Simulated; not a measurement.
```xyz
10

C     0.8931    0.5596    0.9574
C     0.0257   -0.3572    0.1668
C    -0.7529   -0.1059   -0.9405
O    -0.9537    1.0320   -1.6207
Al   -0.8574   -1.8809   -0.4228
H     0.8606    1.6022    0.6167
H     1.9372    0.2367    0.9159
H     0.6059    0.5536    2.0122
H    -0.4402    1.7452   -1.2168
H    -1.3183   -3.3853   -0.4682
```

Total charge 0; spin multiplicity 1.

Q: List the r2SCAN/def2-TZVPP orbital energies in eV (the Gaussian-basis code of the program). (Estimate.)

A: Computed: Occupied: -1516.62, -516.56, -274.03, -273.05, -272.70, -110.19, -70.50, -70.36, -70.28, -27.80, -20.08, -17.81, -14.91, -11.51, -11.39, -10.56, -9.98, -9.55, -9.33, -6.56, -5.89, -5.88. Lowest empty: -0.98, -0.43, 0.04, 0.24, 0.68, 2.55, 3.31, 3.44.
